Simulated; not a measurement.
F$_{2}$H$_{5}$NSi$_{2}$ (`F[SiH](F)N[SiH3]`). Total charge 0; spin multiplicity 1.

```xyz
10

F    -0.0197    0.1121   -2.6520
Si    0.6556    0.5121   -1.2716
F     1.1388    2.0085   -1.4889
N    -0.4365    0.4359    0.0193
Si   -0.4895   -0.7055    1.3254
H     1.8070   -0.3684   -1.0350
H    -1.1780    1.1251    0.0103
H    -0.4095   -0.0137    2.6379
H     0.6766   -1.6060    1.1560
H    -1.7449   -1.5002    1.2987
```

Problem. Give the diagnostics of a CCSD(T)/def2-TZVPP run (frozen core). (Estimate.)

Solution. Computed: T1 = 0.0113, largest single amplitude 0.012, largest double 0.015, (T) share of the correlation energy 3.0 %, 9 CCSD cycles. The RHF solution is stable towards an unrestricted one. T1 lies under the customary mark of 0.02 for closed shells.
